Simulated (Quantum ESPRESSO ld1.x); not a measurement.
The numbers below are computed, except where a source is named.
Question: The mean radii <r> (bohr) of the occupied orbitals of an atom or ion are listed with their occupations. Code: ld1.x of Quantum ESPRESSO 7.5. Model: Dirac Kohn-Sham, revPBE, spin-unpolarised, spherical densities, point nucleus.

orbital  occ.      <r>
1s1/2       2  0.01216
2s1/2       2  0.05020
2p1/2       2  0.04023
2p3/2       4  0.05148
3s1/2       2   0.1313
3p1/2       2   0.1228
3p3/2       4   0.1430
3d3/2       4   0.1227
3d5/2       6   0.1285
4s1/2       2   0.2835
4p1/2       2   0.2808
4p3/2       4   0.3193
4d3/2       4   0.3133
4d5/2       6   0.3243
4f5/2       6   0.3076
4f7/2       8   0.3129
5s1/2       2   0.5781
5p1/2       2   0.5965
5p3/2       4   0.6777
5d3/2       4   0.7432
5d5/2       6   0.7711
6s1/2       2    1.279
6p1/2       2    1.428
6p3/2       4    1.698
5f5/2       6    1.128
5f7/2       5    1.171

Name the element and its charge. Open shells, if any, fill j = l - 1/2 first.

Answer: Z = 99, einsteinium, charge +2: Es2+ in [Rn] 5f11. The 1s radius gives Z: for a bare nucleus <r> = (2 gamma + 1)/(2Z) with gamma = sqrt(1 - (Z/c)^2), 0.01203 bohr for Z = 99, and screening makes it slightly larger (0.01216 here). The occupations add up to 97, and the charge is Z minus that.

The calculation behind this took 0.85 s of wall time on one thread (processor not recorded).
